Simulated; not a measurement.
Am71+, configuration [Ne] 3s2 3p4 3d6 4s2 (not the ground configuration). Method: Dirac Kohn-Sham, PBE, spin-unpolarised, spherical densities, finite nucleus; open shells fill j = l - 1/2 first; Fermi nuclear charge, rms radius 5.9048 fm; computed with a radial shooting solver on a logarithmic mesh with Libxc functionals.

Radial electron density D(r) = 4 pi r^2 rho(r):

| r (bohr) | D(r) (e/bohr) |
|---|---|
| 0.0008425 | 22.01 |
| 0.0009499 | 25.69 |
| 0.001063 | 29.61 |
| 0.001198 | 34.36 |
| 0.001351 | 39.73 |
| 0.001511 | 45.34 |
| 0.001703 | 52.01 |
| 0.001905 | 58.86 |
| 0.002148 | 66.84 |
| 0.002403 | 74.86 |
| 0.002709 | 83.98 |
| 0.003055 | 93.50 |
| 0.003417 | 102.6 |
| 0.003852 | 112.3 |
| 0.004309 | 121.0 |
| 0.004858 | 129.7 |
| 0.005434 | 136.8 |
| 0.006127 | 143.0 |
| 0.006908 | 147.2 |
| 0.007726 | 149.2 |
| 0.008711 | 149.0 |
| 0.009744 | 146.8 |
| 0.01099 | 142.6 |
| 0.01229 | 137.5 |
| 0.01385 | 131.9 |
| 0.01562 | 127.3 |
| 0.01747 | 125.2 |
| 0.0197 | 126.2 |
| 0.02204 | 130.8 |
| 0.02484 | 139.4 |
| 0.02779 | 149.7 |
| 0.03133 | 160.9 |
| 0.03533 | 169.4 |
| 0.03951 | 172.4 |
| 0.04455 | 168.6 |
| 0.04983 | 158.7 |
| 0.05618 | 143.5 |
| 0.06284 | 128.7 |
| 0.07085 | 116.7 |
| 0.07989 | 111.3 |
| 0.08936 | 112.0 |
| 0.1007 | 115.0 |
| 0.1127 | 114.8 |
| 0.1271 | 106.9 |
| 0.1421 | 91.58 |
| 0.1602 | 70.15 |
| 0.1807 | 49.20 |
| 0.2021 | 34.12 |
| 0.2278 | 23.71 |
| 0.2548 | 17.65 |
| 0.2873 | 12.66 |
| 0.3214 | 8.416 |
| 0.3624 | 4.558 |
| 0.4086 | 1.967 |
| 0.457 | 0.7092 |
| 0.5152 | 0.1794 |
| 0.5763 | 0.03719 |
| 0.6498 | 0.004885 |
| 0.7268 | 0.0005150 |

D(r) has 3 maxima, at r = 0.00811, 0.0395, 0.107 bohr, and minima at 0.0179, 0.0825 bohr, inside which lie 2.14, 11.28 electrons.

Run time: the run behind this took 0.1 s of wall time on one thread (processor not recorded).
